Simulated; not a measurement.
`CC[Si](O)(F)F`, relaxed with RKS PBE-D4/def2-SVP from a rough embedded geometry. The force threshold is 0.03 eV/Å; the program also tests the step.

Total charge 0; spin multiplicity 1.

Start:

```xyz
12

C    -0.139   -0.617   -1.547
C     0.605    0.285   -0.586
Si    0.085    0.263    1.215
O    -1.376    0.715    1.509
F     1.052    1.286    2.029
F     0.314   -1.224    1.807
H     0.212   -0.553   -2.531
H    -1.209   -0.382   -1.485
H    -0.069   -1.731   -1.204
H     1.677    0.002   -0.672
H     0.510    1.288   -0.972
H    -1.661    0.668    2.437
```

**Question.** How much energy does the relaxation release, and in how many steps? (Estimate.)

**Answer.** The program gave: 43.98 kJ/mol, in 5 steps.

**Question.** Which bonds change most? (Estimate.)

**Answer.** The calculation gave: Si3–O4 from 1.557 to 1.656 Å; C1–H7 from 1.046 to 1.109 Å; C1–H9 from 1.168 to 1.109 Å; C2–H11 from 1.079 to 1.112 Å.

**Question.** Give the relaxed structure. (An estimate is asked.)

**Answer.** Computed: 
```xyz
12

C    -0.194   -0.640   -1.471
C     0.644    0.305   -0.595
Si    0.176    0.250    1.198
O    -1.410    0.693    1.373
F     1.136    1.219    2.095
F     0.402   -1.242    1.825
H     0.113   -0.587   -2.535
H    -1.271   -0.385   -1.417
H    -0.085   -1.693   -1.142
H     1.727    0.064   -0.665
H     0.545    1.359   -0.936
H    -1.782    0.656    2.271
```
